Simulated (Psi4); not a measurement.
CuI, singlet, geometry from GFN2-xTB (such geometries of metal compounds can be far from the true shape) (core potentials on I).

Input for Psi4:
```
memory 2 GB

molecule {
0 1
  Cu   -0.00000000   -0.00000000   -1.55408011
  I     0.00000000    0.00000000    0.85034572
}

set basis def2-sv(p)

energy('mn15')
print_variables()
```

Task: What does this run give for the number of basis functions, nuclear repulsion energy, total energy, dipole moment?

Result: 
number of basis functions: 50
nuclear repulsion energy: 159.5614 Eh
total energy: -1937.5275 Eh
dipole moment: 5.38 D
